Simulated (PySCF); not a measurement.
GeAt: from constants to spectrum

M06 constants of GeAt, ²Π (doublet), unpaired electrons π ↑ (basis Ge def2-SVP, At def2-SVP with ECP60; scalar-relativistic core potentials; PySCF 2.14; masses 73.9212 and 209.9871 u):

- ωe: 211.3 cm⁻¹
- ωexe: 0.458 cm⁻¹
- Be: 0.043985 cm⁻¹
- αe: 0.000129 cm⁻¹
- De to Ge + At: 3.00 eV

(1) What force constant and bond length do these constants imply?

(2) Estimate the centrifugal constant D from the Kratzer relation and find the Dunham coefficient a1.

Spin–orbit coupling is left out, which matters for elements this heavy, above all for dissociation energies. The state is the lowest determinant that a PBE0 search found; another state may lie lower at other levels.

## Answers

(1) Reduced mass μred = 54.674 u; k = 5.8918×10⁻⁷·μred·ωe² (u, cm⁻¹, mdyn/Å) = 1.44 mdyn/Å; Re = √(16.8576/(μred·Be)) (u, cm⁻¹, Å) = 2.648 Å.

(2) D = 4Be³/ωe² = 7.62e-09 cm⁻¹; a1 = −1 − αeωe/(6Be²) = -3.35.
